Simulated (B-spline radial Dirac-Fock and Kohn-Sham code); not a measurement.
Relativistic shifts of the levels of Bk⁷⁸⁺

System: the Bk⁷⁸⁺ ion in the configuration [Ar] 3d1.

Both columns are ΔSCF binding energies of the configuration average from a radial B-spline solver: non-relativistic Hartree-Fock with a point nucleus, and Dirac-Fock with a finite nucleus and the Coulomb interaction alone, averaged over the two j levels with weights 2j+1.

```
shell  Hartree-Fock (eV)  Dirac-Fock (eV)  shift (eV)  shift (%)
   1s           119521.7         139437.6   +19916.00     +16.66
   2s            26403.3          32170.8    +5767.53     +21.84
   2p            25828.9          27954.9    +2125.99      +8.23
   3s            10788.7          12546.9    +1758.14     +16.30
   3p            10536.3          11309.5     +773.25      +7.34
   3d            10204.8          10323.6     +118.78      +1.16
```

Relativity binds 1s, 2s, 2p, 3s, 3p, 3d more strongly, among those listed most of all 2s in relative terms.

Values without a named source are computed, but for edge energies of neutral atoms, which are taken from tables.
